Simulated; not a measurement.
C2H7FSi2 (`FC1([SiH3])C[SiH2]1`). Total charge 0; spin multiplicity 1.

```xyz
12

F    -0.721    1.464   -1.131
C    -0.202    0.442   -0.346
Si    1.506   -0.092   -0.892
C    -1.233   -0.632    0.019
Si   -0.685    0.381    1.467
H     1.962   -1.127    0.075
H     1.480   -0.681   -2.258
H     2.438    1.062   -0.867
H    -2.231   -0.398   -0.345
H    -0.962   -1.671   -0.137
H    -1.628    1.403    1.958
H     0.276   -0.150    2.455
```

Question: What are the harmonic wavenumbers in cm⁻¹ at PBE0-D4/def2-TZVP (finite differences of forces, unscaled)? (Best estimate.)

Answer: Computed: 128, 147, 195, 233, 350, 445, 503, 526, 607, 625, 641, 702, 778, 812, 895, 914, 928, 933, 947, 1010, 1128, 1161, 1404, 2215, 2223, 2242, 2264, 2292, 3123, 3204.

Question: Is this a minimum?

Answer: Yes, all 30 modes are real.

Question: Give the ideal-gas thermochemistry at 298.15 K and 1 bar (rigid rotor, harmonic oscillator; point group C1, symmetry number 1).

Answer: Zero-point energy 200.8 kJ/mol; H(298) − E = 222.6 kJ/mol; entropy 346.9 J/(mol·K), of which translation 167.0, rotation 113.9, vibration 65.9; G(298) − E = 119.2 kJ/mol.

Wall-clock times of runs on this molecule (12 atoms): PBE0-D4/def2-TZVP relaxation, 36 s; PBE0-D4/def2-TZVP vibrational analysis, 3.2 min. They ran on 4 threads of Arm Neoverse V2. The hosts were shared, and the program was a development build.
